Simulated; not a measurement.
Effect of the nuclear size on the bohrium ion Bh3+, [Rn] 5f14 6d4. All-electron calculation, Dirac Kohn-Sham, PBE, spin-unpolarised, spherical densities, finite nucleus; open shells are shared between the two j in proportion to 2j + 1; Fermi nuclear charge, rms radius 5.97 fm. Program: a radial shooting solver on a logarithmic mesh with Libxc functionals. The rms radius is varied about that value; shifts are against it.

| rms radius (fm) | total energy shift (eV) | density at nucleus (e/bohr^3) | 1s1/2 shift (meV) | 2s1/2 shift (meV) | 6s1/2 shift (meV) | 6p1/2 shift (meV) | 7s1/2 (empty) shift (meV) | 6d5/2 shift (meV) | 7p1/2 (empty) shift (meV) |
|---|---|---|---|---|---|---|---|---|---|
| 5.3103 | -337 | 2.472e+07 | -123000 | -24700 | -110 | -13.3 | -17.9 | 1.01 | -2.33 |
| 5.7583 | -110 | 2.313e+07 | -40200 | -8060 | -35.8 | -4.34 | -5.84 | 0.332 | -0.762 |
| 5.9733 | 0 | 2.244e+07 | 0.000 | 0.000 | 0.000 | 0.000 | 0.000 | 0.000 | 0.000 |
| 6.1704 | 102 | 2.185e+07 | 37100 | 7430 | 33.0 | 4.01 | 5.39 | -0.306 | 0.704 |
| 7.2038 | 644 | 1.923e+07 | 235000 | 47000 | 209 | 25.5 | 34.1 | -1.94 | 4.48 |

Slopes of the eigenvalues against <r^2> in GHz/fm^2, as finite differences over the two radii next to the reference (eigenvalue slopes, not the field-shift constants of lines): 1s1/2 3800000, 2s1/2 762000, 6s1/2 3380, 6p1/2 411, 7s1/2 (empty) 553, 6d5/2 -31.4, 7p1/2 (empty) 72.1.

Run times: 5 timed runs behind this needed 0.2 to 0.21 s of wall time each (median 0.21 s), on one thread of Arm Neoverse V2. The hosts were shared with other jobs.
